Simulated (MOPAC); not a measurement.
MOPAC input (PM3):

```
PM3 FORCE THERMO(298,298) PRECISE LET CHARGE=1 GEO-OK AUX(PRECISION=9) THREADS=1
CaCl

Ca    0.00000000 1    0.00000000 1   -1.11079140 1
Cl    0.00000000 1    0.00000000 1    1.29979139 1
```

Output:

```
 *******************************************************************************
 **                                                                           **
 **                              MOPAC v23.2.5                                **
 **                                                                           **
 *******************************************************************************
 ** MOPAC's Digital Object Identifier: https://doi.org/10.5281/zenodo.6511958 **
 **                                                                           **
 ** Please cite the open-source release paper for use of this MOPAC version:  **
 ** J. E. Moussa and J. J. P. Stewart (2026)                                  **
 ** MOPAC: An open-source semiempirical molecular orbital program             **
 ** J. Open Source Softw., 11(119), 8025, https://doi.org/10.21105/joss.08025 **
 *******************************************************************************

                              PM3 CALCULATION RESULTS

 *******************************************************************************
 *  PM3        - The PM3 Hamiltonian to be used
 *  GEO-OK     - OVERRIDE INTERATOMIC DISTANCE AND OTHER SAFETY CHECKS
 *
 *
 *
 *                 CHARGE ON SYSTEM = +1
 *
 *
 *
 *  LET        - OVERRIDE SOME SAFETY CHECKS
 *  PRECISE    - TIGHTER CRITERIA TO BE USED
 *  FORCE      - FORCE CALCULATION SPECIFIED
 *  AUX        - OUTPUT AUXILIARY INFORMATION
 *  THERMO     - THERMODYNAMIC QUANTITIES TO BE CALCULATED
 *******************************************************************************
PM3 FORCE THERMO(298,298) PRECISE LET CHARGE=1 GEO-OK AUX(PRECISION=9) THREADS=1
 CaCl

   ATOM   CHEMICAL          X               Y               Z
  NUMBER   SYMBOL      (ANGSTROMS)     (ANGSTROMS)     (ANGSTROMS)

     1      Ca          0.00000000  *   0.00000000  *  -1.11079140  *
     2      Cl          0.00000000  *   0.00000000  *   1.29979139  *

          CARTESIAN COORDINATES

    NO.       ATOM           X           Y           Z

     1        Ca          0.0000      0.0000     -1.1108
     2        Cl          0.0000      0.0000      1.2998

 Cl: (PM3): J. J. P. STEWART, J. COMP. CHEM. 10, 209 (1989).
 Ca: (PM3): J. J. P. STEWART, J. MOL. MOD., 10, 155-164 (2004)

           Empirical Formula: Ca Cl  =     2 atoms

      MOLECULAR POINT GROUP   :   C*v

      RHF CALCULATION, NO. OF DOUBLY OCCUPIED LEVELS = 4

          HEAT OF FORMATION =     131.651285 KCALS/MOLE

          CARTESIAN COORDINATE DERIVATIVES

   NUMBER  ATOM         X            Y            Z

     1      Ca     -0.002834     0.000000     0.000000
     2      Cl      0.002834     0.000000     0.000000

 DIPOLE           X         Y         Z       TOTAL
 POINT-CHG.    -5.852     0.000     0.000     5.852
 HYBRID        -1.631    -0.000     0.000     1.631
 SUM           -7.484    -0.000     0.000     7.484

          GRADIENT NORM =   0.00401

          MOLECULAR WEIGHT =   75.53

          ROTATIONAL CONSTANTS IN CM(-1)

          A =    0.00000000   B =    0.15420854   C =    0.15420854

           PRINCIPAL MOMENTS OF INERTIA IN UNITS OF 10**(-40)*GRAM-CM**2

          A =        0.0000   B =      181.5253   C =      181.5253

          ORIENTATION OF MOLECULE IN FORCE CALCULATION

    NO.       ATOM         X         Y         Z

     1         Ca      -1.1315    0.0000    0.0000
     2         Cl       1.2791    0.0000   -0.0000

    FIRST DERIVATIVES WILL BE USED IN THE CALCULATION OF SECOND DERIVATIVES

    FOR POINT-GROUP C*v  THERE ARE  84 UNIQUE SYMMETRY FUNCTIONS.

(To convert to Hartree/Bohr^2, multiply by (10^(-21) x N x a0^2)/(4.184 x 627.51) =  0.0642)

           FORCE MATRIX IN MILLIDYNES/ANGSTROM

                 Ca  1      Cl  2
 ------------------------------
    Ca    1   1.456484
    Cl    2   1.456495   1.456506

          HEAT OF FORMATION =     131.651285 KCALS/MOLE

          ZERO POINT ENERGY       0.518 KCAL/MOL

           NORMAL COORDINATE ANALYSIS (Total motion = 1 Angstrom)

   Root No.       1

                 1 Sig

                 362.5

           1   -0.4694
           2   -0.0000
           3    0.0000
           4    0.5306
           5   -0.0000
           6   -0.0000

           MASS-WEIGHTED COORDINATE ANALYSIS (NORMAL COORDINATES)

   Root No.       1

                 1 Sig

                 362.5

           1   -0.6851
           2   -0.0000
           3    0.0000
           4    0.7284
           5   -0.0000
           6   -0.0000

          DESCRIPTION OF VIBRATIONS

 VIBRATION          1    1Sig        ATOM PAIR     ENERGY CONTRIBUTION    RADIAL
 FREQUENCY           362.50         Ca1 -- Cl2        +100.0% (100.0%)    100.0%
 TRANSITION DIPOLE   3.6182
 TRAVEL (Ang.)       0.0994
 REDUCED MASS       18.8124
 EFFECTIVE MASS     37.5894
 FORCE CONSTANT      1.4565

      SYMMETRY NUMBER FOR POINT-GROUP C*v =  1

          SYSTEM IS A GROUND STATE

 CaCl

          MOLECULE IS LINEAR

          THERE ARE  1 GENUINE VIBRATIONS IN THIS SYSTEM
          THIS THERMODYNAMICS CALCULATION IS LIMITED TO
          MOLECULES WHICH HAVE NO INTERNAL ROTATIONS

                    CALCULATED THERMODYNAMIC PROPERTIES
                                          *
   TEMP. (K)   PARTITION FUNCTION   H.O.F.    ENTHALPY  HEAT CAPACITY ENTROPY
                                   KCAL/MOL   CAL/MOLE    CAL/K/MOL  CAL/K/MOL

 298.00  VIB.     0.1210D+01                   217.9368     1.5491     1.1106
         ROT.     0.1343D+04                   592.1869     1.9872    16.3005
         INT.     0.1626D+04                   810.1237     3.5363    17.4111
         TRA.     0.6346D+27                  1480.4672     4.9680    38.8793
         TOT.                      131.651    2290.5908     8.5043    56.2905

   *: NOTE: HEATS OF FORMATION ARE RELATIVE TO THE
            ELEMENTS IN THEIR STANDARD STATE AT 298K
              (=  Standard Enthalpy of Formation).

            Hvib:  Zero-point energy is not included.
                   frequencies of less than zero cm-1 are not included.
            Hrot = (3/2)RT
            Htra = (3/2)RT + pV = (5/2)RT

            Heat capacity is Cp, not Cv

          For more information, see: HTTP://OpenMOPAC.net/Manual/thermochemistry.html

           FORCE CONSTANT IN CARTESIAN COORDINATES (Millidynes/A)

    ATOM   CHEMICAL       X               Y               Z
   NUMBER   SYMBOL  FORCE CONSTANT  FORCE CONSTANT  FORCE CONSTANT

      1      Ca        1.456495        0.000066        0.000066
      2      Cl        1.456495        0.000066        0.000066

 **********************
 *                    *
 * JOB ENDED NORMALLY *
 *                    *
 **********************

 == MOPAC DONE ==
```

The dipole moment of an ion depends on the origin.
